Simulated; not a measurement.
Consider the homolysis of the B–C bond: `CSCB(N)F` → `N[B]F`• + `[CH2]SC`•.

Program: an electronic-structure code. Geometries: PBE0-D4/def2-TZVP. ΔE: electronic, gas phase. CBS: MP2 limit from def2 TZ/QZ plus the TZ coupled-cluster correction, frozen cores. Functionals use def2-TZVPP. Open shells (•) are unrestricted, without spin–orbit coupling. One conformer a species, not always the lowest.

`CSCB(N)F`:

Cartesian coordinates in Å:
```
C -1.126 -1.994 0.854
S 0.354 -1.060 0.455
C -0.339 0.241 -0.575
B 0.679 1.424 -0.809
N 1.764 1.684 0.019
F 0.458 2.239 -1.855
H -0.822 -2.826 1.489
H -1.593 -2.393 -0.048
H -1.845 -1.378 1.399
H -1.223 0.659 -0.079
H -0.671 -0.163 -1.536
H 1.969 1.116 0.823
H 2.395 2.452 -0.135
```

`N[B]F`•:

```xyz
5

N    -0.350   -0.264    0.296
B     0.804   -0.122   -0.456
F     1.151    1.023   -1.022
H    -0.610   -1.133    0.724
H    -0.995    0.496    0.458
```

`[CH2]SC`•:

Z-matrix (Å, degrees):
```
C
S 1 1.794
H 1 1.090 2 107.2
H 1 1.091 2 110.5 3 -119.1
H 1 1.091 2 110.5 3 118.8
C 2 1.695 1 101.6 3 -179.3
H 6 1.080 2 117.4 1 -178.5
H 6 1.080 2 121.4 1 8.6
```

```csv
level,ΔE (kJ/mol)
ωB97M-V,433.6
B2PLYP,407.1
```

Q: What does CCSD(T)/CBS give? (An estimate is asked.)

A: Computed: +430.5 kJ/mol. The listed levels differ from it by 3.1, -23.4 kJ/mol.

Largest T1 diagnostic among the species: 0.018.

In def2-TZVPP, CCSD(T) changes the Hartree–Fock value by +102.3 kJ/mol (the triples alone add +6.9 kJ/mol) and MP2 changes it by +116.8 kJ/mol; breaking electron pairs costs correlation energy, which Hartree–Fock lacks. From PBE to PBE0 (25 % exact exchange), in def2-TZVPP and without D4, ΔE moves by +8.5 kJ/mol. The D4 term adds +14.6 kJ/mol with B3LYP and +8.1 kJ/mol with PBE0; it sums over pairs of atoms, weighted by their polarisabilities, and B3LYP, whose exchange is more repulsive, gets the larger term.

B3LYP here is the variant with VWN-RPA as its local correlation; programs differ in this.

CCSD(T)/CBS has its own doubt, a few kJ/mol and more with outer-core shells, so smaller differences from it don't rank the levels.

Wall-clock times of runs on species here (5 to 13 atoms): PBE0-D4/def2-TZVPP single point (3 runs), 2.3 to 3.4 s each on 2 threads, plus one NVIDIA H100 GPU for one of the runs; B97M-V/def2-TZVPP single point (2 runs), 7.5 to 12 s each on 2 threads; PBE0-D4/def2-TZVP relaxation (3 runs), 14 to 24 s each on 2 threads, plus one NVIDIA H100 GPU for one of the runs; PBE0-D4/def2-TZVP vibrational analysis (2 runs), 44 to 79 s each on 2 threads. The processor was AMD EPYC 7R13 (where recorded). Some hosts and some GPUs were shared, and the program was a development build.
